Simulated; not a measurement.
A nudged elastic band was laid between two geometries of C4H11Al + H2 (18 atoms, charge 0, multiplicity 1).

The calculation used RKS LDA/6-31G* in the program.

```json
{
 "movable images": "5",
 "climbing image": "yes",
 "spring": "5.0 eV/Å²",
 "optimiser": "quadratic models (default)",
 "start path": "through a guess of the saddle point",
 "force threshold": "0.05 eV/Å",
 "iteration limit": "60",
 "end points": "relaxed"
}
```

Initial state:

```xyz
18
Properties=species:S:1:pos:R:3
Al -0.049 -0.043 0.254
C 0.010 0.072 2.219
H -0.954 -0.233 2.675
H 0.771 -0.629 2.623
C 0.365 1.495 2.645
H 0.465 1.606 3.744
H 1.327 1.829 2.206
H -0.402 2.228 2.325
C 1.645 0.123 -0.719
H 2.084 -0.867 -0.948
H 1.527 0.646 -1.686
H 2.404 0.675 -0.132
C -1.749 -0.009 -0.718
H -2.582 -0.464 -0.150
H -2.046 1.037 -0.931
H -1.688 -0.516 -1.700
H -0.298 -2.297 0.066
H 0.012 -2.207 0.771
```

Final state:

```xyz
18
Properties=species:S:1:pos:R:3
Al 0.067 -0.924 -0.238
C -0.029 -0.112 2.299
H -0.079 -0.555 3.310
H 0.897 -0.533 1.847
C 0.001 1.399 2.310
H 0.879 1.781 2.861
H 0.051 1.807 1.282
H -0.903 1.817 2.789
C 1.799 -0.080 -0.578
H 2.043 -0.123 -1.659
H 1.812 0.992 -0.298
H 2.630 -0.582 -0.047
C -1.594 -0.008 -0.724
H -2.489 -0.484 -0.282
H -1.592 1.058 -0.425
H -1.736 -0.022 -1.823
H 0.018 -2.490 0.147
H -0.932 -0.496 1.773
```

**Question.** Which bonds break or form, and what moves?

**Answer.** Bonds broken: Al1–C2, H17–H18. Bonds formed: Al1–H17, C2–H18. C4H11Al + H2 becomes C2H6 + C2H7Al.

**Question.** What energy profile does the band end with?

**Answer.** It converged. The highest image is number 3 of 0 to 6, 60.6 kJ/mol above the first end and 118.3 kJ/mol above the last; the last end lies 57.7 kJ/mol below the first. A structure lower than the first end lies on the path between it and the top, so the climb from that side starts below the end, which may itself be a saddle point or a shallow side well. A vibrational analysis at the climbing image gives one clearly imaginary mode, 1013i cm⁻¹: a first-order saddle point. The orbitals stay closed-shell, which can raise the energy where a bond breaks towards radicals; this wasn't checked here.

| image | path coordinate (Å) | energy (kJ/mol) | Al1–C2 (Å) | H17–H18 (Å) | Al1–H17 (Å) |
| --- | --- | --- | --- | --- | --- |
| 0 | 0.00 | 0.0 | 1.97 | 0.78 | 2.28 |
| 1 | 1.59 | -0.8 | 1.97 | 0.78 | 2.26 |
| 2 | 3.18 | -0.4 | 1.97 | 0.78 | 2.25 |
| 3 | 4.77 | 60.6 | 2.13 | 1.06 | 1.78 |
| 4 | 5.96 | -49.3 | 2.79 | 2.12 | 1.62 |
| 5 | 7.14 | -55.2 | 2.76 | 2.52 | 1.61 |
| 6 | 8.32 | -57.7 | 2.67 | 2.74 | 1.61 |

**Question.** What is the geometry of the highest image?

**Answer.** 
```xyz
18
Properties=species:S:1:pos:R:3
Al 0.038 -0.384 0.068
C 0.175 -0.159 2.181
H -0.521 -0.599 2.923
H 1.201 -0.390 2.527
C -0.043 1.356 2.153
H 0.118 1.815 3.150
H 0.656 1.865 1.457
H -1.070 1.619 1.836
C 1.825 -0.124 -0.657
H 1.883 -0.386 -1.729
H 2.147 0.931 -0.563
H 2.563 -0.746 -0.119
C -1.710 0.200 -0.555
H -2.503 -0.129 0.142
H -1.768 1.303 -0.625
H -1.959 -0.202 -1.554
H -0.134 -2.096 0.542
H -0.056 -1.428 1.366
```

Run time: 7 min on 2 threads of Intel(R) Xeon(R) Processor @ 2.50GHz (Skylake/Cascade Lake), with other jobs on the host, peak memory 0.17 GiB.
